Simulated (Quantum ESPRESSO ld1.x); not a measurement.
The numbers below are computed, except where a source is named.
Input (ld1.x (Quantum ESPRESSO 7.5)):

```
 &input
    zed=87.0,
    iswitch=1,
    rel=0,
    dft='SLA-VWN',
    config='[Hg] 6p4',
    prefix='ld1',
    max_out_wfc=37,
    file_charge='ld1.rho',
 /
```

Command: `OMP_NUM_THREADS=1 ld1.x < ld1.in > ld1.out`

It prints (banner and zero overlaps left out):

```
     Program LD1 v.7.5 starts

     --------------------------- All-electron run ----------------------------

     atomic number is 87.00
     dft =SLA-VWN   lsd =0 sic =0 latt =0  beta=0.20 tr2=1.0E-14
     Exchange-correlation= SLA-VWN
                           (   1   2   0   0   0   0   0)
     mesh =2009 r(mesh) =  99.29467 a.u. xmin = -7.00 dx = 0.00800
     1 Ry =  13.60569312 eV

     n l     nl                  e(Ry)          e(Ha)          e(eV)
     1 0     1S 1( 2.00)     -6568.5456     -3284.2728    -89369.6153
     2 0     2S 1( 2.00)     -1125.4704      -562.7352    -15312.8052
     2 1     2P 1( 6.00)     -1086.8393      -543.4197    -14787.2026
     3 0     3S 1( 2.00)      -277.9243      -138.9622     -3781.3532
     3 1     3P 1( 6.00)      -259.2197      -129.6099     -3526.8641
     4 0     4S 1( 2.00)       -67.7220       -33.8610      -921.4052
     4 1     4P 1( 6.00)       -59.2962       -29.6481      -806.7665
     3 2     3D 1(10.00)      -224.1762      -112.0881     -3050.0732
     5 0     5S 1( 2.00)       -15.0008        -7.5004      -204.0965
     5 1     5P 1( 6.00)       -11.9257        -5.9629      -162.2574
     4 2     4D 1(10.00)       -43.6248       -21.8124      -593.5450
     6 0     6S 1( 2.00)        -3.5034        -1.7517       -47.6657
     5 2     5D 1(10.00)        -6.6908        -3.3454       -91.0326
     4 3     4F 1(14.00)       -22.1009       -11.0505      -300.6986
     6 1     6P 1( 4.00)        -2.6813        -1.3406       -36.4805

     final scf error:  2.7E-15 reached in  21 iterations

     Etot =  -44936.429218 Ry,  -22468.214609 Ha, -611391.265986 eV

     Ekin =   44923.073778 Ry,   22461.536889 Ha,  611209.555964 eV
     Encl = -106589.207374 Ry,  -53294.603687 Ha,-1450220.045760 eV
     Eh   =   17505.501178 Ry,    8752.750589 Ha,  238174.476996 eV
     Exc  =    -775.796800 Ry,    -387.898400 Ha,  -10555.253186 eV

     normalization and overlap integrals

     s(1S/1S) =  1.000000  <r> =   0.0174  <r2> =    0.0004  r(max) =   0.0116
     s(2S/2S) =  1.000000  <r> =   0.0730  <r2> =    0.0062  r(max) =   0.0627
     s(2P/2P) =  1.000000  <r> =   0.0616  <r2> =    0.0046  r(max) =   0.0485
     s(3S/3S) =  1.000000  <r> =   0.1826  <r2> =    0.0380  r(max) =   0.1703
     s(3P/3P) =  1.000000  <r> =   0.1734  <r2> =    0.0347  r(max) =   0.1598
     s(4S/4S) =  1.000000  <r> =   0.3945  <r2> =    0.1750  r(max) =   0.3731
     s(4P/4P) =  1.000000  <r> =   0.3952  <r2> =    0.1769  r(max) =   0.3701
     s(3D/3D) =  1.000000  <r> =   0.1506  <r2> =    0.0264  r(max) =   0.1247
     s(5S/5S) =  1.000000  <r> =   0.8390  <r2> =    0.7865  r(max) =   0.7851
     s(5P/5P) =  1.000000  <r> =   0.8842  <r2> =    0.8775  r(max) =   0.8172
     s(4D/4D) =  1.000000  <r> =   0.3946  <r2> =    0.1790  r(max) =   0.3585
     s(6S/6S) =  1.000000  <r> =   1.8979  <r2> =    4.0093  r(max) =   1.7473
     s(5D/5D) =  1.000000  <r> =   1.0184  <r2> =    1.1802  r(max) =   0.8995
     s(4F/4F) =  1.000000  <r> =   0.3897  <r2> =    0.1787  r(max) =   0.3104
     s(6P/6P) =  1.000000  <r> =   2.1276  <r2> =    5.0529  r(max) =   1.9234

     ------------------------ End of All-electron run ------------------------
```

Run on one thread of a shared host, so times are rough (Intel(R) Xeon(R) Processor @ 2.60GHz): 0.55 s of CPU time, 1.4 s wall, 21 iterations on 2009 mesh points.
